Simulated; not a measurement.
Results of a calculation; reference values are marked as such.
At3+, 82 electrons, occupied as [Hg] 6p1 7p1 (not the ground configuration).

Code: a radial shooting solver on a logarithmic mesh with Libxc functionals. Model: Dirac Kohn-Sham, LDA (Slater exchange, Perdew-Wang correlation), spin-unpolarised, spherical densities, finite nucleus; open shells are shared between the two j in proportion to 2j + 1; Fermi nuclear charge, rms radius 5.5391 fm.

Energy parts (eV):
| part | energy |
|---|---|
| total | -623266.72 |
| kinetic | 734577.73 |
| electron-nucleus | -1582247.66 |
| Hartree | 235348.83 |
| exchange-correlation | -10945.61 |

Orbitals (lengths in bohr, moments of r in powers of bohr; r(max) is where P^2 peaks; r(90%) holds 90 % of the orbital's charge):
orbital      occ.  eigenvalue (eV)  r(90%)    r(max)
1s1/2           2        -95634.39  0.0281  0.009309
2s1/2           2        -17353.78   0.100   0.05460
2p1/2           2        -16704.38  0.0872   0.03965
2p3/2           4        -14107.37  0.0995   0.04772
3s1/2           2        -4260.316   0.244    0.1537
3p1/2           2        -3963.199   0.235    0.1428
3p3/2           4        -3377.886   0.259    0.1591
3d3/2           4        -2888.715   0.233    0.1230
3d5/2           6        -2765.511   0.240    0.1274
4s1/2           2        -1029.768   0.521    0.3442
4p1/2           2        -899.0132   0.528    0.3409
4p3/2           4        -752.5707   0.577    0.3735
4d3/2           4        -539.2273   0.595    0.3632
4d5/2           6        -511.9068   0.611    0.3730
4f5/2           6        -233.5634   0.653    0.3249
4f7/2           8        -227.0613   0.662    0.3293
5s1/2           2        -221.4556    1.12    0.7364
5p1/2           2        -174.4679    1.19    0.7663
5p3/2           4        -144.3108    1.32    0.8413
5d3/2           4         -77.1206    1.61    0.9484
5d5/2           6         -73.1058    1.67    0.9763
6s1/2           2         -51.7958    2.58     1.663
6p1/2    0.333333         -39.6297    2.93     1.850
6p3/2    0.666667         -35.0213    3.22     2.040
7p1/2    0.333333         -16.4645    6.07     4.197
7p3/2    0.666667         -15.2911    6.45     4.516

The highest occupied level is 7p3/2 at -15.291 eV. Summed over all electrons, <r^2> = 63.26 bohr^2, which gives a Langevin (diamagnetic) susceptibility term of -50.1 x 10^-6 cm^3/mol. The electron density at the nucleus is 3.489e+06 e/bohr^3. The density falls to 0.001 e/bohr^3 at r = 4.93 bohr.

Run time: the run behind this took 0.2 s of wall time on one thread (processor not recorded).
